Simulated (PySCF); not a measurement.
## Telling isomers of C$_{8}$H$_{16}$ apart by NMR

- GIAO PBE0/pcSseg-1 shieldings
- GFN2-xTB geometry
- program: PySCF
- non-relativistic Hamiltonian, rapidly exchanging positions averaged, isolated molecule, one computed conformer

Referencing at the same level of theory: TMS for ¹H, ¹³C. Where no couplings were computed, multiplicities follow the n + 1 count of equivalent neighbours, and m marks all less simple cases (inequivalent or close neighbours, rings, F or P nearby). Shifts are as computed. Against solution values, carbons near 30 ppm lie about +3 ppm off and those near 130 ppm about +5 ppm. Of 1211 compounds with measured shifts, 218 miss one by over three times the rms of a fit or turn the order of signals round; such compounds aren't used in these exercises.

(1) Tabulate the signals of `C=C(C)CC(C)(C)C`, `CC(C)=C(C)C(C)C` and their relative energies.

(2) What is the quickest way to tell C=C(C)CC(C)(C)C from CC(C)=C(C)C(C)C?

Answers

(1) 
```tsv
SMILES	carbon types	δC	δH	E rel. (kcal/mol)
C=C(C)CC(C)(C)C	2×C 2×CH2 4×CH3	153.0, 120.5, 52.8, 33.6, 31.3, 29.7	5.38 (br s, 1H), 4.91 (br s, 1H), 1.93 (s, 2H), 1.92 (s, 3H), 0.97 (s, 9H)	0.0
CC(C)=C(C)C(C)C	2×C 1×CH 5×CH3	142.4, 130.4, 34.9, 24.2, 22.7, 21.7, 14.9	2.69 (sept, 1H), 1.87 (s, 3H), 1.75 (s, 3H), 1.56 (s, 3H), 0.97 (d, 6H)	0.5
```

Energies are electronic energies at PBE0/pcSseg-1 on these geometries, without zero-point or thermal terms, each for the one conformer computed, which needn't be the lowest.

(2) Count the carbon signals: 6 against 7. The first has a terminal =CH2 carbon at 120.5 ppm, the second an allylic sp3 CH at 34.9 ppm. Their most deshielded carbons lie at 153.0 and 142.4 ppm. In the proton spectra the most deshielded non-exchanging signals are 5.38 (br s, 1H) and 2.69 (sept, 1H).

Of two timed runs behind this (PBE0/pcSseg-1 NMR shielding; inputs of 24 atoms), the shorter needed 42 s of wall time and the longer 59 s, on one thread (processor not recorded).
